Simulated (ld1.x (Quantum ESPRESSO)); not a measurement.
# thorium (Th), TM: configuration errors across variants

ld1.x (Quantum ESPRESSO) 7.5 input, shortened:

```
&input
   title='Th', zed=90., rel=2, dft='PBE', iswitch=3,
   config='[Rn] 5f0 6d3 7s1 7p0', rel_dist='average'
 /
 &inputp
   pseudotype=2, tm=.true., lloc=2,
   nlcc=.true., rcore=0.20
 /
4
7S  1  0   1.00   0.00  3.90  3.90  0.0
7P  2  1   0.00   0.00  4.20  4.20  0.0
5F  4  3   0.00   0.00  0.40  0.40  0.0
6D  3  2   3.00   0.00  4.15  4.15  0.0
 &test
   configts(1)='5f0 6d3 7s1 7p0'
 /
```

Open shells are filled in proportion to 2j + 1 (rel_dist='average').

All-electron excitation energies from the reference (eV): (1) 5f0 6d2 7s2 7p0 -1.424; (2) 5f0 6d2 7s0 7p0 17.643; (3) 5f0 6d3 7s0 7p0 6.391.

For the base: The 5f radius (0.40 bohr) lies inside the outermost node of the all-electron wave (0.46 bohr), which a nodeless pseudo-wave cannot match soundly.

Tests that are not counted but printed errors over 1 eV. “base”: 5f0 6d1 7s2 7p1 (solver errors, printed error -37.9 eV); 5f1 6d2 7s0 7p0 (solver errors, printed error -27.2 eV); 1 more. “wave 7s (bound): rc 3.90 bohr becomes 7s (bound): rc 2.54 bohr”: 5f1 6d2 7s0 7p0 (solver errors, printed error -27.3 eV); 5f0 6d1 7s2 7p1 (solver errors, printed error -1.0 eV). “wave 7s (bound): rc 3.90 bohr becomes 7s (bound): rc 3.26 bohr”: 5f0 6d2 7s1 7p0 (solver errors, printed error -49.1 eV); 5f0 6d1 7s2 7p1 (solver errors, printed error -43.8 eV); 1 more. “wave 7s (bound): rc 3.90 bohr becomes 7s (bound): rc 3.56 bohr”: 5f0 6d1 7s2 7p1 (solver errors, printed error -43.8 eV); 5f1 6d2 7s0 7p0 (solver errors, printed error -27.2 eV); 1 more. “wave 7s (bound): rc 3.90 bohr becomes 7s (bound): rc 4.16 bohr”: 5f0 6d1 7s2 7p1 (solver errors, printed error -44.2 eV); 5f0 6d2 7s1 7p0 (solver errors, printed error -37.5 eV); 1 more.

A true bound ghost makes a file unfit for plane-wave use even where its test errors are small: the radial tests pick states by their node count and pass the ghost by. Where a test does run into it, the solver fails or the error is huge.

The file “base” misses its own reference levels by 0.3 eV. The file “wave 7s (bound): rc 3.90 bohr becomes 7s (bound): rc 2.54 bohr” misses its own reference levels by 0.3 eV. The file “wave 7s (bound): rc 3.90 bohr becomes 7s (bound): rc 3.26 bohr” misses its own reference levels by 0.3 eV. The file “wave 7s (bound): rc 3.90 bohr becomes 7s (bound): rc 3.56 bohr” misses its own reference levels by 0.3 eV. The file “wave 7s (bound): rc 3.90 bohr becomes 7s (bound): rc 4.16 bohr” misses its own reference levels by 0.3 eV. The file “wave 7s (bound): rc 3.90 bohr becomes 7s (bound): rc 5.16 bohr” misses its own reference levels by 0.3 eV. The file “wave 7s (bound): rc 3.90 bohr becomes 7s (bound): rc 5.90 bohr” misses its own reference levels by 0.3 eV.

Errors AE − PS in meV (a dash: test not solved or not reliable):

```tsv
change	(1)	(2)	(3)	bound ghosts
base	-24	-81	-14	s
wave 7s (bound): rc 3.90 bohr becomes 7s (bound): rc 2.54 bohr	-27	-105	-19	s
wave 7s (bound): rc 3.90 bohr becomes 7s (bound): rc 3.26 bohr	-24	-82	-13	s
wave 7s (bound): rc 3.90 bohr becomes 7s (bound): rc 3.56 bohr	-25	-80	-14	s
wave 7s (bound): rc 3.90 bohr becomes 7s (bound): rc 4.16 bohr	-22	-87	-14	s
wave 7s (bound): rc 3.90 bohr becomes 7s (bound): rc 5.16 bohr	-3.7	-159	-24	s
wave 7s (bound): rc 3.90 bohr becomes 7s (bound): rc 5.90 bohr	+10	-242	-44	s
```

Give the same row for: wave 7s (bound): rc 3.90 bohr becomes 7s (bound): rc 4.72 bohr.

-13, -116, -16; bound ghosts: s. Not counted: 5f0 6d1 7s2 7p1 (solver errors, printed error -57.0 eV); 5f1 6d2 7s0 7p0 (solver errors, printed error -27.4 eV); 1 more.

Timing: 8 timed runs behind this took 3.5 to 4.2 s of wall time each (median 3.9 s), on one thread (processor not recorded).
